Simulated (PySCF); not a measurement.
Computed vibrations of [Lu(Cp)]2+

[Lu(Cp)]2+ (singlet in the valence; each metal's 4f electrons, 14 of them, lie in its core potential, out of spins and levels). PySCF 2.14.0, RKS BP86, Lu lcecp-1-SVP with ECP60, C def2-SVP, H def2-SVP; non-relativistic Hamiltonian with scalar-relativistic core potentials where named; density fitting; no spin-orbit coupling. Central differences of gradients.

```xyz
11

Lu    0.0000    0.0000   -0.5779
C     1.2234    0.0000    1.5513
C     0.3781    1.1635    1.5513
C    -0.9897    0.7191    1.5513
C    -0.9898   -0.7191    1.5513
C     0.3780   -1.1635    1.5513
H     2.3268    0.0000    1.5905
H     0.7190    2.2129    1.5905
H    -1.8824    1.3676    1.5905
H    -1.8824   -1.3676    1.5905
H     0.7190   -2.2129    1.5905
```

Run from Python with OMP_NUM_THREADS=2. Where DIIS fails, smearing, a level shift and second-order steps follow.
It took 90 s on 2 threads of Arm Neoverse V2, on a shared host.

Problem. What are the harmonic wavenumbers and infrared intensities?

Solution. Modes are labelled in C5v; negative numbers are unstable modes, those under 60 cm⁻¹ near the noise; a finer grid moves soft modes by up to 10 cm⁻¹.
```
cm⁻¹  km/mol  symmetry
 264     1.6        e1
 264     1.6        e1
 322     1.1        a1
 550     0.0        e2
 550     0.0        e2
 817     0.0        e2
 817     0.0        e2
 843   114.9        a1
 853     6.2        e1
 853     6.2        e1
 920     0.0        e2
 920     0.0        e2
 993    16.2        e1
 993    16.2        e1
1045     0.0        e2
1045     0.0        e2
1095     7.5        a1
1225     0.0        a2
1350     0.0        e2
1350     0.0        e2
1399    25.1        e1
1399    25.1        e1
3112     0.0        e2
3112     0.0        e2
3120    91.9        e1
3120    91.9        e1
3131    11.5        a1
```

Problem. Is this a minimum?

Solution. Yes. Ideal gas at 298.15 K and 1 bar: S = 309.5 J/(mol K), Cp = 90.4 J/(mol K), H − H(0 K) = 16.1 kJ/mol (rigid rotor, harmonic modes, spin degeneracy alone, that of the 4f electrons in the core included).

An lcecp potential fixes the number of 4f electrons, so in runs with it no electron can move into or out of that shell.
